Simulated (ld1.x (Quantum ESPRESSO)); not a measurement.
## Pseudopotential generation for Tb: ultrasoft, BLYP, scalar-relativistic.

```json
{
  "Element": "Tb",
  "Generator": "ld1.x (Quantum ESPRESSO) 7.5",
  "Type": "ultrasoft",
  "Functional": "BLYP",
  "Relativity": "scalar-relativistic",
  "Frozen core": "[Kr] 4d10",
  "Valence charge": "19",
  "Reference configuration": "4f8 5s2 5p6 5d1 6s2 6p0",
  "Partial waves": "5s (bound): rcut 2.00, rcutus 2.35 bohr; 6s (bound): rcut 2.00, rcutus 2.35 bohr; 5p (bound): rcut 2.60, rcutus 2.90 bohr; 6p (bound, empty): rcut 2.60, rcutus 2.90 bohr; 5d (bound): rcut 3.15, rcutus 3.60 bohr; 5d channel at 0.25 Ry: rcut 3.15, rcutus 3.60 bohr; 4f (bound): rcut 1.25, rcutus 1.50 bohr; 4f channel at -0.35 Ry: rcut 1.25, rcutus 1.50 bohr",
  "Local potential": "all-electron potential smoothed inside 1.15 bohr (lloc = -1)",
  "Core correction": "Bessel-smoothed model core, default radius (core density twice the valence density)",
  "Augmentation charge": "built from norm-conserving waves at rcut, not smoothed further"
}
```

Task: Does the generator finish with these settings?

Result: No. ld1.x (Quantum ESPRESSO) 7.5 stopped with "chargeps: negative rho": the pseudo-density turned negative during the self-consistent test, most likely because a state had been found with a wrong node count and its wave set to zero before. Before that it printed "Warning: n=1, l=0 expected 0 nodes, found 1".

The run behind this lasted 1.2 s of wall time on one thread (processor not recorded).
